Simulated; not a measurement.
Consider the substitution at a C–N bond: `CC(N)=[Se]` + H–F → `CC(F)=[Se]` + NH₃.

Program: an electronic-structure code. Geometries: PBE0-D4/def2-TZVP. ΔE: electronic, gas phase. CCSD(T)/CBS adds triple-zeta CCSD(T) − MP2 to the extrapolated MP2 energy (def2 sets, frozen cores). This one scheme is used for every species. Functionals use def2-TZVPP. For Se outer-core shells are correlated without core-valence functions, which leaves a few kJ/mol of doubt a bond. Scalar relativity is left out up to krypton. Each species was taken in one conformer, which may not be the lowest.

```
    level  ΔE (kcal/mol)
r2SCAN-D4           15.3
  ωB97X-V           15.5
   B2PLYP           15.5
     PBE0           16.7
```

**Question.** What does CCSD(T)/CBS give? (Estimate.)

**Answer.** The calculation gave: +16.6 kcal/mol. The listed levels differ from it by -1.3, -1.1, -1.1, 0.1 kcal/mol.

Largest T1 diagnostic among the species: 0.016.

The D4 term adds +1.6 kcal/mol with B3LYP and +0.8 kcal/mol with PBE0; it sums over pairs of atoms, weighted by their polarisabilities, and B3LYP, whose exchange is more repulsive, gets the larger term. Leaving LDA and LC-ωPBE aside and taking each functional with its dispersion term where it has one, the values, not all of them listed here, spread over 4.5 kcal/mol, from B97M-V to PBE-QIDH. LDA lies +2.8 kcal/mol from PBE without D4. From r2SCAN to r2SCAN0 (25 % exact exchange), in def2-TZVPP and without D4, ΔE moves by +2.0 kcal/mol.

CCSD(T)/CBS has its own doubt, a few kJ/mol and more with outer-core shells, so smaller differences from it don't rank the levels.

B3LYP here is the variant with VWN-RPA as its local correlation; programs differ in this.

Wall-clock times of runs on species here (2 to 9 atoms): PBE0-D4/def2-TZVPP single point (4 runs), 0.15 to 4.4 s each; r2SCAN-D4/def2-TZVPP single point (4 runs), 0.5 to 7 s each; PBE0-D4/def2-TZVP relaxation (4 runs), 0.76 to 63 s each; CCSD(T)/def2-TZVPP single point (4 runs), 0.25 s to 2.1 min each. They ran on 2 to 4 threads of AMD EPYC 7R13 or Arm Neoverse V1 (where recorded). Some hosts were shared with other jobs. The program was a development build.
